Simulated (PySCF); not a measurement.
## Computed structure and properties of Ra(CH3)2

System: Ra(CH3)2 (singlet); start: displaced along the imaginary mode (C1). Method: PySCF 2.14.0, RKS PBE, Ra CRENBL with ECP78, C def2-SVP, H def2-SVP; non-relativistic Hamiltonian with scalar-relativistic core potentials where named; density fitting; no spin-orbit coupling.

Input of the relaxation:

```python
mol = gto.M(atom='''
Ra    -0.00503    -0.02518     0.00000
C      0.04226     0.21153     2.92961
H     -0.86299    -0.40779     3.23952
H      0.90352    -0.40761     3.31831
H      0.02042     1.12061     3.62044
C      0.04226     0.21147    -2.92962
H     -0.86210     0.61170    -3.46721
H      0.90264     0.61152    -3.54601
H      0.02042    -0.91823    -3.16506''',
    basis={'Ra': 'CRENBL', 'C': 'def2-SVP', 'H': 'def2-SVP'},
    ecp={'Ra': 'CRENBL'},
    charge=0, spin=0)
mf = dft.RKS(mol, xc='PBE')
mf.grids.atom_grid = (50, 194)
mf = mf.density_fit()  # fitting sets: Ra AutoAux, C def2-universal-JKFIT, H def2-universal-JKFIT
mf.conv_tol = 1e-08; mf.max_cycle = 55
mf.kernel(dm0)  # dm0: converged density of the start geometry
# quasi-Newton relaxation in Cartesian coordinates to a largest gradient under 0.00045 Eh/bohr, steps kept in the point group
```

Run from Python with OMP_NUM_THREADS=2; the lines above give its settings. Where DIIS fails, smearing, a level shift and second-order steps follow.
It took 78 s on 2 threads of Arm Neoverse V1 (shared host), from the converged density of the start.

Course of the relaxation:

```tsv
step	energy above end (eV)	largest force component within the symmetry (eV/Å)
0	0.7684	0.734
1	0.7096	0.310
2	0.6421	0.408
3	0.5109	0.600
4	0.3957	0.530
5	0.3313	0.408
6	0.2821	0.452
7	0.1795	0.222
18	0.0015	0.182
19	0.0006	0.075
20	0.0003	0.055
21	0.0002	0.056
22	0.0001	0.021
23	0.0000	0.016
```
(The steps between are left out.)

Relaxed geometry (C1):

```xyz
9

Ra   -0.2692   -1.6436   -0.0007
C     0.0240    0.1179    2.0925
H    -0.7966    0.0654    2.8488
H     0.9721   -0.0308    2.6647
H     0.0469    1.1712    1.7274
C     0.0190    0.1142   -2.0964
H    -0.8350    0.8297   -2.1705
H     0.9282    0.7482   -1.9645
H     0.1121   -0.3642   -3.1012
```

```json
{"contact": "Ra1–C2 (CH3)", "Å": "2.751"}
{"contact": "Ra1–C6 (CH3)", "Å": "2.750"}
```

On the finer grid (75, 302):

```
HOMO                                                          : -3.66 eV
LUMO                                                          : -1.96 eV
Dipole about the centre of mass                               : 5.83 D
Set of Mulliken populations of Ra1 outside the core potential : s 2.44, p 6.06, d 0.53
D3(BJ) dispersion energy (not in the energies)                : -0.125 eV
```

```csv
atom,Mulliken (e),Löwdin (e),spin (e)
Ra1,0.97,0.83,0.00
C2,-0.60,-0.50,0.00
H3,0.03,0.03,0.00
H4,0.03,0.03,0.00
H5,0.05,0.03,0.00
C6,-0.60,-0.50,0.00
H7,0.04,0.03,0.00
H8,0.04,0.03,0.00
H9,0.03,0.02,0.00
```

On the grid (50, 194), as all that follows. Harmonic modes: 1 unstable but soft, so probably a saddle point, though modes this soft are near the noise (counted below −25 cm⁻¹); lowest -43 cm⁻¹ (negative: unstable), highest 3006 cm⁻¹, zero-point energy 1.695 eV.

Taking off one CH3 (charge -1, singlet; the rest: singlet) in vacuum, both parts rigid, costs 7.60 eV; the small basis without counterpoise inflates it. Most of it is the attraction of opposite charges; other ways to part are cheaper, and one spin state was tried for the rest.

Rigid scan of CH3 along the line from its metal:

```csv
distance to C2 (Å),energy (eV)
2.45,0.314
2.55,0.124
2.65,0.028
2.75,0.000
2.85,0.022
2.95,0.080
3.15,0.263
3.45,0.607
3.85,1.069
4.35,1.555
```

One start shape was tried, so this needn't be the lowest isomer.
